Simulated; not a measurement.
Task: These are the eigenvalues of the occupied orbitals of an atom or ion with whole-number occupations (eV). Calculated with a radial shooting solver on a logarithmic mesh with Libxc functionals: non-relativistic Kohn-Sham, BLYP, spin-polarised, spherical densities, point nucleus.

1s up: -132250.4
1s down: -132250.4
2s up: -23603.06
2s down: -23603.00
2p up: -22940.36
2p down: -22940.31
3s up: -6248.807
3s down: -6248.781
3p up: -5914.644
3p down: -5914.614
3d up: -5289.735
3d down: -5289.695
4s up: -1725.951
4s down: -1725.904
4p up: -1564.342
4p down: -1564.290
4d up: -1260.956
4d down: -1260.898
4f up: -834.7997
4f down: -834.7456
5s up: -430.2734
5s down: -430.1643
5p up: -362.2881
5p down: -362.1768
5d up: -240.1880
5d down: -240.0593
5f up: -90.1267
5f down: -89.8763
6p up: -81.8636
6p down: -81.0089
6d up: -49.2241
7p up: -31.0052

Which element is it, and in what charge state? The configuration may be excited. Open shells, if any, are filled with parallel spins first.

Result: Z = 105, dubnium, charge +4: Db4+ in [Xe] 4f14 5d10 5f14 6p6 6d1 7p2. The list shows which subshells hold electrons but not how many an open one holds; the 1s level, -4860.1 hartree, gives Z - s = 98.6 by -(Z - s)^2/2, which with screening narrows Z to a few neighbours, and the depths of the outer levels then fix element, charge and occupations together.

Run time: the calculation behind this took 0.19 s of wall time on one thread (processor not recorded).
